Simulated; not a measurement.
Which method gave which barrier?

Saddle point of CH$_{5}$BFNO, closed shell (CH₅BFNO ([CH3][O][B]([NH2])[F]) → BNHF ([NH][B][F]) + CH₄O ([CH3][OH]) (still joined by a long B–O bond); bonds formed: O2–H5; bonds broken: N4–H5; bonds weakened to dative contacts: B1–O2), PBE0-D4/def2-TZVP structure:

```json
{"atom": "B1", "x (Å)": "-0.9501", "y (Å)": "0.5941", "z (Å)": "-0.3351"}
{"atom": "O2", "x (Å)": "-0.2475", "y (Å)": "-0.6230", "z (Å)": "0.3029"}
{"atom": "C3", "x (Å)": "1.0098", "y (Å)": "-0.4336", "z (Å)": "0.9565"}
{"atom": "N4", "x (Å)": "-0.9017", "y (Å)": "0.2330", "z (Å)": "-1.6225"}
{"atom": "H5", "x (Å)": "-0.2242", "y (Å)": "-0.8308", "z (Å)": "-0.7741"}
{"atom": "F6", "x (Å)": "-1.3285", "y (Å)": "1.5391", "z (Å)": "0.5157"}
{"atom": "H7", "x (Å)": "1.4014", "y (Å)": "-1.4101", "z (Å)": "1.2365"}
{"atom": "H8", "x (Å)": "0.8384", "y (Å)": "0.1656", "z (Å)": "1.8496"}
{"atom": "H9", "x (Å)": "1.7096", "y (Å)": "0.0789", "z (Å)": "0.2918"}
{"atom": "H10", "x (Å)": "-1.3071", "y (Å)": "0.6866", "z (Å)": "-2.4214"}
```

Basis: def2-TZVPP, with def2-QZVPP for the basis limit; cores frozen in the correlated methods. Extrapolation: Hartree–Fock as exp(−7.88 √X), correlation as X^−2.97. Four methods, as single points on the PBE0-D4 structures, gave these electronic barriers from the start structure: 64.58, 67.11, 74.03, 82.38 kcal/mol.

(1) The methods were, in alphabetical order, BHLYP-D4, BLYP-D4, HF, r2SCAN-D4. Which gave which? (A judgement: the text doesn't fix the answer.)

T1 diagnostic: at most 0.014.

## Answers

(1) Computed: BLYP-D4 64.58; r2SCAN-D4 67.11; BHLYP-D4 74.03; HF 82.38 kcal/mol. For comparison, CCSD(T) at an estimated basis limit (MP2 extrapolated from triple and quadruple zeta, plus CCSD(T) − MP2 in triple zeta) gives 68.70 kcal/mol.

Labels in which every atom is bracketed show which atoms are joined, not bond orders.

For scale, one of the runs: CCSD(T)/def2-TZVPP, 225 basis functions, launched by `dft run in.yaml --threads 4 --pin off --events-out ev --progress --plain --max-ram 9574MiB`. The run took 90 s on 4 CPU threads of an Arm Neoverse V1 (shared host), with 4 GiB of host memory at its peak.
